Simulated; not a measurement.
The numbers below are computed, except where a source is named.
Am+, 94 electrons, occupied as [Hg] 5f9 6p4 7s1 (not the ground configuration).

Level of theory: Dirac Kohn-Sham, PBE, spin-unpolarised, spherical densities, finite nucleus; open shells fill j = l - 1/2 first; Fermi nuclear charge, rms radius 5.9048 fm (a radial shooting solver on a logarithmic mesh with Libxc functionals).

Energy parts (Ry):
total: -60989.0499
kinetic: 75914.5831
electron-nucleus: -158525.8878
Hartree: 22638.6806
exchange-correlation: -1016.4259

Orbitals (lengths in bohr, moments of r in powers of bohr; r(90%) holds 90 % of the orbital's charge):
| orbital | occ. | eigenvalue (Ry) | r(90%) | <1/r> |
|---|---|---|---|---|
| 1s1/2 | 2 | -9193.285 | 0.0242 | 129.8 |
| 2s1/2 | 2 | -1738.352 | 0.0853 | 33.07 |
| 2p1/2 | 2 | -1680.257 | 0.0737 | 33.07 |
| 2p3/2 | 4 | -1349.933 | 0.0878 | 23.65 |
| 3s1/2 | 2 | -443.3867 | 0.207 | 11.99 |
| 3p1/2 | 2 | -416.4298 | 0.199 | 11.91 |
| 3p3/2 | 4 | -339.6788 | 0.226 | 9.417 |
| 3d3/2 | 4 | -296.6641 | 0.201 | 9.321 |
| 3d5/2 | 6 | -281.3719 | 0.209 | 8.834 |
| 4s1/2 | 2 | -115.1264 | 0.435 | 5.146 |
| 4p1/2 | 2 | -102.7578 | 0.437 | 5.039 |
| 4p3/2 | 4 | -82.42665 | 0.489 | 4.184 |
| 4d3/2 | 4 | -62.66752 | 0.495 | 4.007 |
| 4d5/2 | 6 | -58.96672 | 0.510 | 3.836 |
| 4f5/2 | 6 | -32.95590 | 0.512 | 3.581 |
| 4f7/2 | 8 | -31.96510 | 0.519 | 3.517 |
| 5s1/2 | 2 | -25.94795 | 0.886 | 2.304 |
| 5p1/2 | 2 | -21.01589 | 0.925 | 2.193 |
| 5p3/2 | 4 | -16.03448 | 1.04 | 1.870 |
| 5d3/2 | 4 | -8.79450 | 1.18 | 1.645 |
| 5d5/2 | 6 | -8.05781 | 1.23 | 1.579 |
| 6s1/2 | 2 | -4.07714 | 2.00 | 0.9511 |
| 6p1/2 | 2 | -2.67337 | 2.28 | 0.8365 |
| 6p3/2 | 2 | -1.92494 | 2.68 | 0.6982 |
| 7s1/2 | 1 | -0.67391 | 5.39 | 0.3360 |
| 5f5/2 | 6 | -0.55867 | 2.36 | 0.9827 |
| 5f7/2 | 3 | -0.48167 | 2.52 | 0.9431 |

The highest occupied level is 5f7/2 at -6.554 eV. Summed over all electrons, <r^2> = 73.93 bohr^2, which gives a Langevin (diamagnetic) susceptibility term of -58.6 x 10^-6 cm^3/mol.

Cost: the run behind this took 0.23 s of wall time on one thread (processor not recorded).
